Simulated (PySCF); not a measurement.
C$_{3}$H$_{8}$B, charge +1, singlet, at a GFN2-xTB geometry of the parent state (a state made from the parent by changing its charge); MP2/6-31G** in PySCF.

The PySCF input:
```python
from pyscf import gto, scf, mp

mol = gto.Mole()
mol.atom = '''
    C    -0.268206    1.499539    0.446048
    B    -0.012775    0.079892    0.022886
    C     1.462424   -0.510630    0.011133
    C    -1.216351   -0.859443   -0.418940
    H    -1.124640    2.073466    0.126084
    H     0.386118    2.053347    1.102127
    H     1.482097   -1.549823    0.333268
    H     2.150455    0.055510    0.634210
    H     1.868507   -0.497648   -0.999995
    H    -2.052097   -0.297243   -0.829145
    H    -0.910674   -1.604959   -1.149546
    H    -1.603091   -1.408912    0.439119
'''
mol.basis = '6-31g**'
mol.charge = 1
mol.spin = 0
mol.verbose = 4
mol.build()

mf = scf.RHF(mol)
mf.kernel()

pt = mp.MP2(mf)
pt.kernel()
print('E(MP2) = %.10f' % pt.e_tot)
mf.analyze()
```

The log (banner, timings and long lists left out):

```
PySCF version 2.14.0

[INPUT] verbose = 4
[INPUT] num. atoms = 12
[INPUT] num. electrons = 30
[INPUT] charge = 1
[INPUT] spin (= nelec alpha-beta = 2S) = 0
[INPUT] symmetry False subgroup None
[INPUT] Mole.unit = angstrom
[INPUT] Symbol           X                Y                Z      unit          X                Y                Z       unit  Magmom
[INPUT]  1 C     -0.268206000000   1.499539000000   0.446048000000 AA   -0.506835884965   2.833718023104   0.842908558410 Bohr   0.0
[INPUT]  2 B     -0.012775000000   0.079892000000   0.022886000000 AA   -0.024141251241   0.150973999544   0.043248272087 Bohr   0.0
[INPUT]  3 C      1.462424000000  -0.510630000000   0.011133000000 AA    2.763580837991  -0.964950850987   0.021038320945 Bohr   0.0
[INPUT]  4 C     -1.216351000000  -0.859443000000  -0.418940000000 AA   -2.298570261341  -1.624111889675  -0.791681862625 Bohr   0.0
[INPUT]  5 H     -1.124640000000   2.073466000000   0.126084000000 AA   -2.125261588731   3.918282868597   0.238264228690 Bohr   0.0
[INPUT]  6 H      0.386118000000   2.053347000000   1.102127000000 AA    0.729657271765   3.880263468697   2.082718184489 Bohr   0.0
[INPUT]  7 H      1.482097000000  -1.549823000000   0.333268000000 AA    2.800757420040  -2.928741011552   0.629785246082 Bohr   0.0
[INPUT]  8 H      2.150455000000   0.055510000000   0.634210000000 AA    4.063770993202   0.104898697175   1.198483205460 Bohr   0.0
[INPUT]  9 H      1.868507000000  -0.497648000000  -0.999995000000 AA    3.530966491833  -0.940418426438  -1.889716675934 Bohr   0.0
[INPUT] 10 H     -2.052097000000  -0.297243000000  -0.829145000000 AA   -3.877901311042  -0.561707862444  -1.566856967552 Bohr   0.0
[INPUT] 11 H     -0.910674000000  -1.604959000000  -1.149546000000 AA   -1.720924448762  -3.032932951156  -2.172327107589 Bohr   0.0
[INPUT] 12 H     -1.603091000000  -1.408912000000   0.439119000000 AA   -3.029402942755  -2.662457813613   0.829814646093 Bohr   0.0

nuclear repulsion = 105.477545581119
number of shells = 48
number of NR pGTOs = 164
number of NR cGTOs = 96
basis = 6-31g**
ecp = {}

******** <class 'pyscf.scf.hf.RHF'> ********
method = RHF
initial guess = minao
damping factor = 0
level_shift factor = 0
DIIS = <class 'pyscf.scf.diis.CDIIS'>
diis_start_cycle = 1
diis_space = 8
diis_damp = 0
SCF conv_tol = 1e-09
SCF conv_tol_grad = None
SCF max_cycles = 50
direct_scf = True
direct_scf_tol = 1e-13
Set gradient conv threshold to 3.16228e-05
Initial guess from minao.
init E= -143.273298575365
  HOMO = -0.321696630454663  LUMO = -0.172193064476182  gap/eV = 4.06820
cycle= 1 E= -142.510407335219  delta_E= 0.763  |g|= 0.518  |ddm|=  2.7
  HOMO = -0.657384327825282  LUMO = -0.374622107496266  gap/eV = 7.69435
cycle= 2 E= -142.601339903872  delta_E= -0.0909  |g|= 0.158  |ddm|= 0.782
  HOMO = -0.639350998620619  LUMO = -0.262705527482424  gap/eV = 10.24905
cycle= 3 E= -142.609518090053  delta_E= -0.00818  |g|= 0.0425  |ddm|= 0.185
  HOMO = -0.636586654925996  LUMO = -0.266500795212092  gap/eV = 10.07055
cycle= 4 E= -142.610350619073  delta_E= -0.000833  |g|= 0.00948  |ddm|= 0.0818
  HOMO = -0.639443789869065  LUMO = -0.267995521978961  gap/eV = 10.10762
cycle= 5 E= -142.610410626127  delta_E= -6e-05  |g|= 0.00385  |ddm|= 0.0146
  HOMO = -0.638990464368626  LUMO = -0.268047499718196  gap/eV = 10.09387
cycle= 6 E= -142.610428083936  delta_E= -1.75e-05  |g|= 0.00129  |ddm|= 0.00913
  HOMO = -0.639109096577213  LUMO = -0.268078835023239  gap/eV = 10.09625
cycle= 7 E= -142.610431719322  delta_E= -3.64e-06  |g|= 0.000611  |ddm|= 0.00421
  HOMO = -0.639016221774051  LUMO = -0.268098660665069  gap/eV = 10.09318
cycle= 8 E= -142.610432543036  delta_E= -8.24e-07  |g|= 0.000274  |ddm|= 0.00193
  HOMO = -0.639038278876001  LUMO = -0.268148985709256  gap/eV = 10.09241
cycle= 9 E= -142.610432745326  delta_E= -2.02e-07  |g|= 6.29e-05  |ddm|= 0.0012
  HOMO = -0.639035692635322  LUMO = -0.268151780617191  gap/eV = 10.09227
cycle= 10 E= -142.61043275265  delta_E= -7.32e-09  |g|= 1.29e-05  |ddm|= 0.00024
  HOMO = -0.639035708193926  LUMO = -0.268151975595281  gap/eV = 10.09226
cycle= 11 E= -142.610432752861  delta_E= -2.11e-10  |g|= 5.93e-06  |ddm|= 2.71e-05
  HOMO = -0.639035585076069  LUMO = -0.268151653097737  gap/eV = 10.09227
Extra cycle  E= -142.6104327529  delta_E= -3.98e-11  |g|= 3.62e-06  |ddm|= 7.42e-06
converged SCF energy = -142.6104327529

******** <class 'pyscf.mp.mp2.RMP2'> ********
nocc = 15, nmo = 96
E(RMP2) = -143.092760995524  E_corr = -0.482328242623693
E(SCS-RMP2) = -143.103607497988  E_corr = -0.493174745087788
E_corr(same-spin) = -0.0987913223776662
E_corr(oppo-spin) = -0.383536920246027
E(MP2) = -143.0927609955
**** SCF Summaries ****
Total Energy =                        -142.610432752900351
Nuclear Repulsion Energy =             105.477545581118918
One-electron Energy =                 -392.727594894892263
Two-electron Energy =                  144.639616560872980
Two-electron Coulomb Energy =          166.722536445372413
DFT Exchange-Correlation Energy =      -22.082919884499432
HOMO-LUMO gap [eV] =                    10.092265841677824
**** MO energy ****
MO #1   energy= -11.6071936416244  occ= 2
MO #2   energy= -11.3756574708992  occ= 2
MO #3   energy= -11.3755832165333  occ= 2
MO #4   energy= -7.8202886252243   occ= 2
MO #5   energy= -1.24711046077136  occ= 2
MO #6   energy= -1.13898092205393  occ= 2
MO #7   energy= -1.10510495652618  occ= 2
MO #8   energy= -0.91371413171945  occ= 2
MO #9   energy= -0.902370310918751 occ= 2
MO #10  energy= -0.760158698610796 occ= 2
MO #11  energy= -0.733001229086271 occ= 2
MO #12  energy= -0.71488699329698  occ= 2
MO #13  energy= -0.704329274084983 occ= 2
MO #14  energy= -0.686765318490325 occ= 2
MO #15  energy= -0.639035585076069 occ= 2
MO #16  energy= -0.268151653097737 occ= 0
MO #17  energy= -0.0346626517946267 occ= 0
MO #18  energy= 0.0262018190963325 occ= 0
MO #19  energy= 0.0678931362927808 occ= 0
MO #20  energy= 0.0962276298064562 occ= 0
MO #21  energy= 0.126859907740001  occ= 0
MO #22  energy= 0.132016213537374  occ= 0
MO #23  energy= 0.153340203974184  occ= 0
 ** Mulliken pop on meta-lowdin orthogonal AOs  **
 ** Mulliken pop  **
 ** Mulliken atomic charges  **
charge of    0C =      0.27047
charge of    1B =      0.28556
charge of    2C =     -0.39486
charge of    3C =     -0.39473
charge of    4H =      0.20750
charge of    5H =      0.20760
charge of    6H =      0.14959
charge of    7H =      0.11138
charge of    8H =      0.14881
charge of    9H =      0.11485
charge of   10H =      0.14690
charge of   11H =      0.14692

WARN: System has nonzero charge 1; the dipole moment is origin-dependent.
Location of origin: [0. 0. 0.]

Dipole moment(X, Y, Z, Debye): -0.90741,  4.96890,  1.48876
```
